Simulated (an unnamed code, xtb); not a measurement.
## CH6AlFSi: which of two isomers lies lower

We compare I, `[CH3][Al]([F])[SiH3]`, a singlet, with II, `[F][AlH][CH2][SiH3]`, a singlet. Both are isolated molecules in the gas phase, relaxed with B3LYP-D3(BJ)/def2-SVP, each in the lowest conformer that the search found.

I (Å):

```yaml
atoms:
  - { symbol: C, position_ang: [-0.9123, -1.9866, 2.3642] }
  - { symbol: Al, position_ang: [0.2559, -1.0266, 1.1343] }
  - { symbol: F, position_ang: [1.8969, -1.0582, 1.4772] }
  - { symbol: Si, position_ang: [-0.4296, 0.2244, -0.8592] }
  - { symbol: H, position_ang: [-0.8415, -1.5539, 3.3780] }
  - { symbol: H, position_ang: [-1.9714, -1.9643, 2.0605] }
  - { symbol: H, position_ang: [-0.6030, -3.0431, 2.4501] }
  - { symbol: H, position_ang: [0.7102, 0.8988, -1.5499] }
  - { symbol: H, position_ang: [-1.0916, -0.6894, -1.8444] }
  - { symbol: H, position_ang: [-1.4382, 1.2713, -0.4983] }
```

II (Å):

```json
{"atom": "C", "x (Å)": "-1.4747", "y (Å)": "-0.1719", "z (Å)": "0.0073"}
{"atom": "Al", "x (Å)": "-0.2588", "y (Å)": "0.8803", "z (Å)": "-1.0819"}
{"atom": "F", "x (Å)": "-0.5156", "y (Å)": "2.5288", "z (Å)": "-1.1851"}
{"atom": "Si", "x (Å)": "-0.9521", "y (Å)": "-0.4179", "z (Å)": "1.8020"}
{"atom": "H", "x (Å)": "0.9688", "y (Å)": "0.3191", "z (Å)": "-1.8959"}
{"atom": "H", "x (Å)": "-2.4680", "y (Å)": "0.3114", "z (Å)": "0.0051"}
{"atom": "H", "x (Å)": "-1.9240", "y (Å)": "-1.2598", "z (Å)": "2.5609"}
{"atom": "H", "x (Å)": "-0.8344", "y (Å)": "0.9024", "z (Å)": "2.4900"}
{"atom": "H", "x (Å)": "0.3850", "y (Å)": "-1.0837", "z (Å)": "1.8601"}
{"atom": "H", "x (Å)": "-1.5853", "y (Å)": "-1.1719", "z (Å)": "-0.4505"}
```

**Question.** Estimate which is lower in electronic energy at CCSD(T)/def2-SVP + ΔMP2/def2-TZVPP, and by roughly how much.

**Answer.** Too close to call at this level: CCSD(T)/def2-SVP + ΔMP2/def2-TZVPP gives E(II) − E(I) = −0.85 kcal/mol.

Level by level:

```tsv
level	geometry	E(II) − E(I) (kcal/mol)	departure from the last row (kcal/mol)	job, with rough time for the two
GFN2-xTB	GFN2-xTB	−5.91	−5.06	optimisation
HF/STO-3G	GFN2-xTB	+3.24	+4.09	single point, 0.34 s
r2SCAN-D4/def2-SVP	GFN2-xTB	+1.57	+2.42	single point, 4 s
B3LYP-D3(BJ)/def2-SVP	B3LYP-D3(BJ)/def2-SVP	+0.37	+1.22	optimisation, 3.1 min
HF/def2-SVP	B3LYP-D3(BJ)/def2-SVP	−1.56	−0.71	part of the CCSD(T) run
MP2/def2-SVP	B3LYP-D3(BJ)/def2-SVP	−2.21	−1.36	part of the CCSD(T) run
CCSD(T)/def2-SVP	B3LYP-D3(BJ)/def2-SVP	−0.41	+0.44	single point
CCSD(T)/def2-SVP + ΔMP2/def2-TZVPP	B3LYP-D3(BJ)/def2-SVP	−0.85		single point, 21 s
```

As drawn, II has 1 C–Si, 1 Al–H in place of 1 Al–Si, 1 C–H.

The largest departure from CCSD(T)/def2-SVP + ΔMP2/def2-TZVPP is that of GFN2-xTB, 5.06 kcal/mol. The last row adds to CCSD(T) the change of the MP2 difference between the two basis sets, here −0.44 kcal/mol.

With harmonic frequencies from B3LYP-D3(BJ)/def2-SVP (ideal gas, rigid rotor, one conformer each, 298.15 K, 1 atm): on the last row, ΔE + ΔZPE = −1.73 kcal/mol. A mode under 50 cm⁻¹ makes harmonic enthalpies and free energies unreliable, so none is given.

The correlated steps freeze 12 core orbitals. Run with the unnamed code, xtb 6.7.1; the last row on 2 threads of Arm Neoverse V1 on a shared host.
